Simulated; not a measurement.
Results at the PBE0-D4/def2-TZVP geometry: size of the dipole moment (PBE/def2-TZVPP) 2.94 D; HOMO–LUMO gap (B3LYP/def2-TZVPP) 6.23 eV; HOMO energy (ωB97M-V/def2-TZVPP) -9.48 eV.

Each molecule was computed in one conformer, which needn't be the lowest.

(1) Which molecule gave them?
A. `C#CS(C)=O`
B. `CCCC(C)=O`
C. `CCOC(=O)CC`
D. `N#CCC(F)(F)F`

Results:

(1) B. The others give `N#CCC(F)(F)F`: 3.24, 9.56, -12.44; `CCOC(=O)CC`: 1.69, 7.80, -10.34; `C#CS(C)=O`: 3.47, 5.88, -9.32.

B3LYP here is the variant with VWN-RPA as its local correlation; programs differ in this.

Wall times of runs on species here: PBE0-D4/def2-TZVP vibrational analysis (2 runs), 67 s to 2.1 min each. They ran on 2 threads of AMD EPYC 7R13 (where recorded), plus one NVIDIA H100 GPU for one of the runs. Some shared hosts and GPUs; development build.
